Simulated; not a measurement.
Intended: oxirane (C2H4O), singlet, at a GFN2-xTB geometry, the program with HF/6-311G**.

Here is a job for the program.
Input:
```yaml
crystal:
  periodic: [false, false, false]
  atoms:
    - {symbol: C, position_ang: [-0.00144414, 0.73000800, -0.35995311]}
    - {symbol: O, position_ang: [-0.00748305, 0.00189188, 0.82965293]}
    - {symbol: C, position_ang: [0.00790651, -0.73164183, -0.35653572]}
    - {symbol: H, position_ang: [0.91359944, 1.26850639, -0.57927564]}
    - {symbol: H, position_ang: [-0.91922625, 1.25674262, -0.59577996]}
    - {symbol: H, position_ang: [-0.90305435, -1.27117243, -0.58986961]}
    - {symbol: H, position_ang: [0.92977134, -1.25940866, -0.57336529]}
basis:
  gaussian:
    orbitals: 6-311G__.json
hamiltonian:
  xc: hf
total_charge: 1
```
The basis file holds 6-311G** in the JSON format of the Basis Set Exchange.

The log (banner, timings and long lists left out):

```
Functional definition: HF
739 factors; their error is unknown
mean field evaluation 1: about -4147.8399 eV, gradient 2.9e1 eV
mean field evaluation 2: about -4150.1829 eV, gradient 2.2e1 eV
mean field evaluation 4: about -4151.3566 eV, gradient 2.7e0 eV
mean field evaluation 8: about -4151.3821 eV, gradient 3.4e-2 eV
mean field evaluation 16: about -4150.1497 eV, gradient 4.8e-1 eV
mean field -4151.38670579 eV, -152.5606475269 hartree, gradient 3.5e-5 eV, S^2 0.750000; 0 other end points of the search recorded, 0 dependent functions left out
reference -4151.38670579 eV, -152.5606475269 hartree; 12, 11 occupied and 66, 67 virtual orbitals, 739 factors
Total energy: -4151.38670579 eV, -152.5606475269 hartree
```

### Question
Find the mistake and give the fix.

### Answer
The charge was typed as 1. The run ends without an error, but with the wrong result: -152.56065 Eh against -152.90728 Eh for the correct input (217.5 kcal/mol). Signs: <S^2> 0.75 in place of 0.00. Mend: total_charge 0.
```diff
   xc: hf
-total_charge: 1
```
